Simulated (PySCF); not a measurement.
Estimate the missing entries of this data sheet.

C11H12.
InChI=1S/C11H12/c1-4-5-6-7-8-9-10-11(2)3/h4,7-8,11H,1H2,2-3H3/b8-7+

| property | level | value |
| --- | --- | --- |
| point group | PBE0-D3(BJ)/def2-SVP | ? |
| rotational constants A, B, C | PBE0-D3(BJ)/def2-SVP | 5.079, 0.256, 0.247 GHz |
| dipole moment | PBE0/def2-SVPD | ? |
| HOMO energy | PBE0/def2-SVPD | -6.13 eV |
| LUMO energy | PBE0/def2-SVPD | ? |
| lowest singlet excitation | TDDFT PBE0/def2-SVPD | 3.95 eV (314 nm, f = 1.093) |
| lowest triplet excitation (Tamm–Dancoff) | TDA PBE0/def2-SVPD | 2.22 eV |
| static isotropic polarisability | PBE0/def2-SVPD | 175.3 au |
| electronic spatial extent ⟨r²⟩ about the centre of nuclear charge | PBE0/def2-SVPD | 4317 bohr² |
| 13C chemical shifts (computed TMS as zero) by class | GIAO CAM-B3LYP/pcSseg-1 | 139.2 (1 C), 135.7 (1 C), 132.0 (1 C), 129.1 (1 C), 114.1 (1 C), 101.6 (1 C), 97.2 (1 C), 83.6 (1 C), 24.7 (2 C), 23.3 (1 C) ppm |
| 1H chemical shifts (computed TMS as zero) by class | GIAO CAM-B3LYP/pcSseg-1 | 6.08 (1 H), 6.06 (1 H), 6.04 (1 H), 5.88 (1 H), 5.72 (1 H), 2.56 (1 H), 1.18 (6 H) ppm |
| largest of the computed one-bond spin–spin couplings (means over like bonds) | B3LYP/pcJ-1, spin–dipole term left out | ? |

The electronic properties come from PySCF, for the isolated species, density fitting. Geometry: PBE0-D3(BJ)/def2-SVP; no solvent or vibrations. NMR classes are plain means over equivalent atoms (diastereotopic ones count apart unless rotation or inversion swaps them), as if these changed places fast; in this geometry the members of some classes differ.

Question: What are the largest of the computed one-bond spin–spin couplings (means over like bonds)?

Answer: 13C–1H +173.3, 13C–1H +172.9, 13C–1H +172.4, 13C–1H +171.6, 13C–1H +169.7, 13C–1H +135.1 (×6), 13C–1H +134.4 Hz.

Question: What is the point group?

Answer: C1.

Question: Give the dipole moment.

Answer: 0.97 D.

Question: What is the LUMO energy?

Answer: -1.89 eV.

No computed singlet falls in the visible range (750 to 380 nm, 1.65 to 3.26 eV); S1 lies 0.69 eV above its blue end. With B = h/(8π²I), that is 505.379 GHz u Å² over I, the principal moments of inertia are 99.5, 1971.4 and 2042.0 u Å² (most abundant isotopes). The dipole equals about 3.2 × 10⁻³⁰ C·m (1 D = 3.33564 × 10⁻³⁰ C·m). The rotational constants make it an asymmetric top with κ = (2B − A − C)/(A − C) = -1.00, nearer the prolate limit (−1). The polarisability is 25.98 Å³ as a volume (1 au = 0.148185 Å³), or 2.25 au for each of the 78 electrons.

For the geometry optimisation (PBE0-D3(BJ)/def2-SVP), on an Intel Xeon at 2.50 GHz with 2 threads, no GPU, on a shared host, this took 4.7 min wall, 10 min CPU and 1.1 GiB of memory at its peak.
